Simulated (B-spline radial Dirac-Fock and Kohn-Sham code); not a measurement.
# Th⁷⁺: non-radiative channels of the N1 vacancy

System: thorium as Th⁷⁺ in the configuration [Xe] 4f14 5d10 6s2 6p3.

Method: one-electron (LDA, Dirac) transition rates at Dirac-Fock energies. Computed with a radial atomic solver. Kinetic energies are configuration averages from the vacuum level; the two-hole energies are estimated from single-hole states.

| transition | kinetic energy (eV) | width (meV) | share (%) |
| --- | --- | --- | --- |
| N1-N3O2 | – | 1020 | 10.6 |
| N1-N2P1 | 16.10 | 206 | 2.1 |
| N1-N2P3 | 47.48 | 146 | 1.5 |
| N1-N3O3 | 57.15 | 965 | 10.0 |
| N1-N3O4 | 154.4 | 855 | 8.8 |
| N1-N3O5 | 162.0 | 1080 | 11.1 |
| N1-N5N6 | 176.6 | 94.7 | 1.0 |
| N1-N5N7 | 188.3 | 120 | 1.2 |
| N1-N4O1 | 199.2 | 326 | 3.4 |
| N1-N3P1 | 219.9 | 185 | 1.9 |
| N1-N5O1 | 237.0 | 455 | 4.7 |
| N1-N3P2 | 240.5 | 101 | 1.0 |
| N1-N3P3 | 251.3 | 103 | 1.1 |
| N1-N4O2 | – | 114 | 1.2 |
| N1-N5O2 | – | 179 | 1.9 |
| N1-N4O3 | 311.4 | 117 | 1.2 |
| N1-N5O3 | 349.3 | 139 | 1.4 |
| N1-N6N6 | 513.0 | 168 | 1.7 |
| N1-N6N7 | 521.3 | 318 | 3.3 |
| N1-N7N7 | 531.6 | 277 | 2.9 |
| N1-N6O1 | 573.4 | 384 | 4.0 |
| N1-N7O1 | 582.7 | 497 | 5.1 |
| N1-N6O3 | 685.6 | 234 | 2.4 |
| N1-N7O3 | 694.9 | 244 | 2.5 |

A dash stands for an energy that rests on an unreliable hole state.

Coster-Kronig rates are the weakest part of this model and often come out 1.5 to 2.5 times too large. Channels within a few eV of threshold rest on estimated energies and may be closed in reality. The listed channels hold 86 % of the non-radiative rate. Summed by principal shells, of 9.68 eV in all: NNO 72.1 %, NNP 12.2 %, NNN 11.7 %, NOO 3.3 %, NOP 0.6 %.
